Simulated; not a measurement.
# What each rung costs, and what it gives

Saddle point of C₂H₉ClSi, closed shell (C₂H₇ClSi (CC[SiH2]Cl) + H₂ → SiH₃Cl ([SiH3][Cl]) + C₂H₆ (CC); bonds formed: Si1–H8, C2–H7; bonds broken: Si1–C2, H7–H8), PBE0-D4/def2-TZVP structure:

Si1  (-0.611, 0.890, 0.763)
C2  (0.521, -0.743, 0.000)
C3  (0.248, -0.632, -1.494)
H4  (-1.822, 0.110, 0.436)
H5  (0.092, 1.823, -0.136)
Cl6  (-1.554, 2.302, 2.051)
H7  (0.550, -0.030, 1.354)
H8  (0.334, 0.545, 2.126)
H9  (0.111, -1.680, 0.394)
H10  (1.610, -0.775, 0.162)
H11  (-0.826, -0.565, -1.696)
H12  (0.720, 0.257, -1.920)
H13  (0.627, -1.502, -2.039)
(Å)

Barriers are electronic and count from the start structure reached by relaxing down the imaginary mode.

Basis: as named in each row; cores frozen in the correlated methods. B3LYP uses VWN-RPA correlation. Extrapolation: Hartree–Fock as exp(−7.88 √X), correlation as X^−2.97.

Times are rough, for one single point on 8 threads of a shared host (Intel Xeon 6975P-C).

The estimate by CCSD(T) at an estimated basis limit (MP2 extrapolated from triple and quadruple zeta, plus CCSD(T) − MP2 in triple zeta) is 3.006 eV.

| method | basis | time (s) | barrier (eV) | method less estimate |
| --- | --- | --- | --- | --- |
| HF | STO-3G | under 1 | 6.433 | 3.427 |
| PBE-D4 | STO-3G | under 1 | 4.570 | 1.564 |
| SPW92 | def2-SVP | under 1 | 2.268 | -0.737 |
| B3LYP-D4 | 6-31G | under 1 | 3.621 | 0.616 |
| PBE-D4 | def2-SVP | under 1 | 2.635 | -0.371 |
| PBE0-D4 | def2-SVP | under 1 | 2.820 | -0.186 |
| SPW92 | def2-TZVPP | under 1 | 2.196 | -0.810 |
| BLYP-D4 | def2-TZVPP | under 1 | 2.859 | -0.147 |
| PBE-D4 | def2-TZVPP | under 1 | 2.591 | -0.415 |
| PBE0-D4 | def2-TZVPP | 1 | 2.765 | -0.240 |
| B3LYP-D4 | def2-TZVPP | 1 | 2.972 | -0.034 |
| wB97M-V | def2-SVP | 1 | 2.990 | -0.016 |
| BHLYP-D4 | def2-TZVPP | 1 | 3.182 | 0.177 |
| CAM-B3LYP-D4 | def2-TZVPP | 1 | 3.028 | 0.023 |
| CCSD(T) | def2-SVP | 1 | 3.255 | 0.250 |
| r2SCAN-D4 | def2-TZVPP | 1 | 2.749 | -0.257 |
| r2SCAN0-D4 | def2-TZVPP | 2 | 2.866 | -0.140 |
| B2PLYP | def2-TZVPP | 2 | 3.034 | 0.029 |
| B97M-V | def2-TZVPP | 2 | 2.840 | -0.166 |
| RPA on PBE | def2-TZVPP | 2 | 3.052 | 0.047 |
| PBE-QIDH | def2-TZVPP | 2 | 2.930 | -0.076 |
| wB97M-V | def2-TZVPP | 3 | 2.975 | -0.031 |
| wB97X-V | def2-TZVPP | 3 | 3.022 | 0.016 |
| MP2 | def2-QZVPP | 11 | 2.993 | -0.013 |
| CCSD(T) | def2-TZVPP | 24 | 3.042 | 0.037 |

All methods are single points on the PBE0-D4 structures.

The T1 diagnostic stays at or below 0.010.

Labels in which every atom is bracketed show which atoms are joined, not bond orders.
